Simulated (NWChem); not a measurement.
System: CH₅NOSi₂; SMILES [SiH3][Si@H]1N=CO1

```xyz
10

Si    -0.0058     2.0193     0.2542
Si     0.0814    -0.1525    -0.6305
N      1.1333    -1.3465     0.1803
C      0.0150    -1.8829     0.5250
O     -1.1166    -1.2347     0.0654
H     -0.0535     1.9500     1.7372
H      1.2034     2.7747    -0.1709
H     -1.2170     2.7218    -0.2494
H      0.0685    -0.2032    -2.1165
H     -0.1497    -2.7767     1.1321
```
Atoms are numbered in this order, from 1.

Results from NWChem. The geometry was optimised at B3LYP/6-31G* (spherical d).

Q: Estimate the computed values for BLYP/def2-TZVP. Quantities: highest occupied level (eV); orbital gap (eV); dipole (D).

A: 
```json
{
  "highest occupied level (eV)": "-6.29",
  "orbital gap (eV)": "4.43",
  "dipole (D)": "1.49"
}
```
